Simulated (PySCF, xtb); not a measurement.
C3H7BN2, SMILES NB1C=CCN1.

GFN2-xTB in xtb at its own geometry gives an orbital gap of 4.07 eV and a dipole moment of 1.51 D.

Geometry optimised at ωB97X-D3(BJ)/def2-SVP. This is a generated structure with no PubChem entry under its InChIKey; it may be hypothetical. Other conformers were not sampled.

### Question
What does PBE/def2-TZVP run with PySCF give? (An estimate is asked for; the answer gives what the named calculation found.)

### Answer
gap 4.35 eV (levels -5.13 and -0.79 eV), dipole 1.23 D.
